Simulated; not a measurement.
# One molecule, several partners

C₂H₄O (SMILES CC=O) beside different partners, each pair relaxed from a docking trial to one local arrangement, named by its closest contact against the van der Waals radii; a more strongly bound one may exist. Pairs that react, share a proton or have a doubtful reference are left out. Counterpoise interaction energies from the frozen fragments; negative means bound. Gas-phase electronic energies, without zero-point energy, by CCSD(T) at an estimated basis limit (MP2 extrapolated from triple and quadruple zeta, plus CCSD(T) − MP2 in triple zeta); the program, def2-TZVPPD and QZVPPD, frozen cores, on PBE0-D4/def2-TZVP structures. Extrapolation: Hartree–Fock as exp(−7.88 √X), correlation as X^−2.97.

```csv
partner,"closest contact, atom of C₂H₄O first (Å)",Hartree–Fock limit (kcal/mol),interaction energy (kcal/mol)
H₂O,O···H 1.92,-4.10,?
HCl,O···H 1.74,-3.61,-6.68
HF,O···H 1.65,-8.52,-10.06
H₂,O···H 2.64,-0.10,-0.72
NH₃,O···H 2.22,-1.80,-3.92
```

Problem. What is the interaction energy with H₂O? (An estimate is asked for; the value comes from the calculation.)

Solution. The calculation gives: -5.82 kcal/mol. It counts from the two fragments frozen as in the pair.

T1 diagnostic: at most 0.015.

For scale, one of the runs: CCSD(T)/def2-TZVPPD, 270 basis functions, launched by `dft run in.yaml --threads 4 --pin off --events-out ev --progress --plain --max-ram 9574MiB`. Hardware: 4 CPU threads of an Arm Neoverse V1, shared host. Wall time 3.1 min; peak host memory 7.3 GiB.
